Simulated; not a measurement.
Basis sets compared for Ni(C5H4Et)2 (C₁₄H₁₈Ni). Total charge 0; triplet. Geometry PBE-D4/def2-SVP. The program on 2 threads of AMD EPYC 7R13 on a shared host and a share (18 GiB) of an NVIDIA H100 80GB HBM3; times are rough, and most runs start from earlier orbitals.

| atom | x (Å) | y (Å) | z (Å) |
| --- | --- | --- | --- |
| C1 | -0.736 | -0.590 | -1.971 |
| C2 | -1.777 | 0.124 | -2.787 |
| C3 | -2.051 | -0.563 | -4.134 |
| C4 | -0.965 | -1.669 | -1.050 |
| C5 | 0.299 | -2.105 | -0.533 |
| C6 | 1.320 | -1.301 | -1.135 |
| C7 | 0.684 | -0.372 | -2.021 |
| C8 | 0.736 | 0.589 | 1.971 |
| C9 | 1.827 | -0.084 | 2.757 |
| C10 | 2.116 | 0.619 | 4.093 |
| C11 | -0.673 | 0.323 | 2.065 |
| C12 | -1.368 | 1.226 | 1.196 |
| C13 | -0.393 | 2.062 | 0.560 |
| C14 | 0.900 | 1.672 | 1.040 |
| Ni15 | -0.020 | -0.017 | 0.012 |
| H16 | -2.721 | 0.191 | -2.204 |
| H17 | -1.451 | 1.172 | -2.963 |
| H18 | -2.408 | -1.603 | -3.985 |
| H19 | -1.130 | -0.616 | -4.749 |
| H20 | -2.821 | -0.018 | -4.717 |
| H21 | -1.948 | -2.078 | -0.780 |
| H22 | 0.455 | -2.906 | 0.200 |
| H23 | 2.398 | -1.378 | -0.944 |
| H24 | 1.189 | 0.390 | -2.628 |
| H25 | 1.545 | -1.142 | 2.946 |
| H26 | 2.754 | -0.118 | 2.146 |
| H27 | 1.212 | 0.640 | 4.736 |
| H28 | 2.428 | 1.671 | 3.930 |
| H29 | 2.923 | 0.106 | 4.654 |
| H30 | -1.133 | -0.454 | 2.689 |
| H31 | -2.453 | 1.265 | 1.038 |
| H32 | -0.599 | 2.854 | -0.171 |
| H33 | 1.859 | 2.113 | 0.739 |

Single mean-field runs in def2-TZVP are fitted with def2-universal-jkfit. Another isomer (triplet) lies 0.27 eV lower at PBE0-D4/def2-TZVP; other spin states weren't run for this one.

Binding counts from free atoms (C triplet, Ni triplet, H doublet) in the same basis, without a counterpoise term.

```csv
level,functions,energy (Eh),HOMO (eV),LUMO (eV),binding per atom (eV),wall time
PBE-D4/def2-SVP,317,-2051.1747,-3.52,-2.42,4.86,5.5 s
PBE0-D4/def2-SVP,317,-2051.2389,-5.00,-0.90,4.76,8 s
```

Estimate the rows for PBE-D4/def2-TZVP (with forces), PBE0-D4/def2-TZVP.


| level | functions | energy (Eh) | HOMO (eV) | LUMO (eV) | binding per atom (eV) | wall time |
| --- | --- | --- | --- | --- | --- | --- |
| PBE-D4/def2-TZVP (with forces) | 587 | -2051.9544 | -3.58 | -2.52 | 4.77 | 7.5 s |
| PBE0-D4/def2-TZVP | 587 | -2052.0037 | -4.99 | -0.94 | 4.68 | 9 s |
